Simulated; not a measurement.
`C=COBO` + `CN[SiH2]Cl` → `C=CN(C)[SiH2]Cl` + `OBO`  (substitution at a C–O bond)

Gas-phase electronic energies from the program, PBE0-D4/def2-TZVP geometries. CBS: MP2 limit from def2 TZ/QZ plus the TZ coupled-cluster correction, frozen cores. This one scheme is used for every species. DFT in def2-TZVPP. B3LYP here is the variant with VWN-RPA as its local correlation; programs differ in this. One conformer a species, not always the lowest.

`C=COBO`:

Z-matrix (Å, degrees):
```
C
C 1 1.324
H 1 1.081 2 119.4
H 1 1.083 2 122.2 3 179.6
O 2 1.358 1 125.7 3 -179.1
H 2 1.085 1 122.3 3 -1.5
B 5 1.362 2 123.8 1 -42.5
O 7 1.354 5 116.1 2 172.0
H 7 1.199 5 121.2 2 -9.1
H 8 0.958 7 112.6 5 177.4
```

`CN[SiH2]Cl`:

```xyz
10

C     1.312    0.428    0.300
N     0.276   -0.584    0.214
Si   -1.347   -0.245   -0.149
Cl   -1.689    0.383   -2.096
H     1.799    0.628   -0.661
H     2.079    0.138    1.023
H     0.874    1.366    0.650
H     0.626   -1.501   -0.015
H    -2.127   -1.488    0.034
H    -1.803    0.876    0.701
```

`C=CN(C)[SiH2]Cl`:

```xyz
14

C    -1.755   -1.294    0.213
C    -0.932   -0.354    0.680
N     0.089    0.272   -0.016
C     0.305   -0.135   -1.387
Si    1.238    1.264    0.783
Cl    2.921    0.236    1.388
H    -1.689   -1.690   -0.791
H    -2.529   -1.687    0.856
H    -1.043   -0.003    1.702
H     1.108    0.457   -1.829
H     0.580   -1.194   -1.452
H    -0.603    0.021   -1.978
H     1.712    2.294   -0.165
H     0.600    1.813    1.997
```

`OBO`:

Z-matrix (Å, degrees):
```
B
O 1 1.353
O 1 1.364 2 119.3
H 1 1.198 2 118.4 3 180.0
H 2 0.963 1 112.3 3 0.0
H 3 0.958 1 113.2 2 180.0
```

Is it downhill or uphill in electronic energy at CCSD(T)/CBS, and by how much? (Estimate.)

The program gave: Downhill: ΔE = -51.2 kJ/mol.

What do these levels give: B3LYP-D4, ωB97M-V, B2PLYP, PBE, MP2/CBS(def2), CCSD/CBS(def2)? (An estimate is asked.)

The calculation gave: B3LYP-D4 -48.7, ωB97M-V -47.4, B2PLYP -47.0, PBE -46.5, MP2/CBS(def2) -59.7, CCSD/CBS(def2) -48.3 kJ/mol.

Largest T1 diagnostic among the species: 0.013.

In def2-TZVPP, CCSD(T) changes the Hartree–Fock value by −18.0 kJ/mol (the triples alone add −2.9 kJ/mol) and MP2 changes it by −26.5 kJ/mol. The D4 term adds −8.2 kJ/mol with B3LYP and −4.6 kJ/mol with PBE0; it sums over pairs of atoms, weighted by their polarisabilities, and B3LYP, whose exchange is more repulsive, gets the larger term.

Wall-clock times of runs on species here (6 to 14 atoms): PBE0-D4/def2-TZVPP single point (4 runs), 3.2 to 9 s each on 2 threads; B3LYP-D4/def2-TZVPP single point (4 runs), 2.8 to 14 s each on 2 threads; B97M-V/def2-TZVPP single point (3 runs), 9.5 to 17 s each on 2 threads; PBE0-D4/def2-TZVP relaxation (4 runs), 14 to 33 s each on 2 threads, plus one NVIDIA H100 GPU for one of the runs; CCSD(T)/def2-TZVPP single point (4 runs), 9.5 s to 2.7 min each on 2 threads, plus one NVIDIA H100 GPU for one of the runs; PBE0-D4/def2-TZVP vibrational analysis (3 runs), 2 to 2.6 min each on 2 threads, plus one NVIDIA H100 GPU for one of the runs. They ran on AMD EPYC 7R13 or Arm Neoverse V2 (where recorded). Some hosts and some GPUs were shared with other jobs. The program was a development build.
